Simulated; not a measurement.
Species: the iodine ion I3+. Configuration: [Kr] 4d10 5s2 5p(up 1, down 1) (spins set by hand, not the high-spin state).

Method: scalar-relativistic Kohn-Sham, r2SCAN, spin-polarised, spherical densities, finite nucleus; meta-GGA in the generalised Kohn-Sham scheme; Fermi nuclear charge, rms radius 4.75 fm; computed with a radial shooting solver on a logarithmic mesh with Libxc functionals.

Energy parts (eV):
| part | energy |
|---|---|
| total | -193605.507 |
| kinetic | 203221.519 |
| electron-nucleus | -466823.426 |
| Hartree | 74910.310 |
| exchange-correlation | -4913.909 |

Orbitals (lengths in bohr, moments of r in powers of bohr; <r^-3> diverges for s and p1/2; r(90%) holds 90 % of the orbital's charge):
| orbital | occ. | eigenvalue (eV) | <r^-3> | <r^2> | r(90%) |
|---|---|---|---|---|---|
| 1s | 2 | -33074.61 | - | 0.001005 | 0.0490 |
| 2s | 2 | -5154.836 | - | 0.01619 | 0.181 |
| 2p | 6 | -4626.930 | 5773 | 0.01283 | 0.167 |
| 3s | 2 | -1073.169 | - | 0.1123 | 0.460 |
| 3p | 6 | -900.9643 | 1108 | 0.1127 | 0.467 |
| 3d | 10 | -643.4816 | 151.9 | 0.09854 | 0.453 |
| 4s | 2 | -217.3970 | - | 0.6192 | 1.07 |
| 4p | 6 | -163.1292 | 213.4 | 0.7136 | 1.16 |
| 4d | 10 | -83.5961 | 22.41 | 0.9788 | 1.39 |
| 5s | 2 | -46.9415 | - | 3.799 | 2.64 |
| 5p | 2 | -34.3905 | 28.25 | 4.988 | 3.04 |

The highest occupied level is 5p at -34.391 eV. The electron density at the nucleus is 2.569e+05 e/bohr^3 (large components only).

Run time: the calculation behind this needed 0.25 s (wall time) on one thread (processor not recorded).
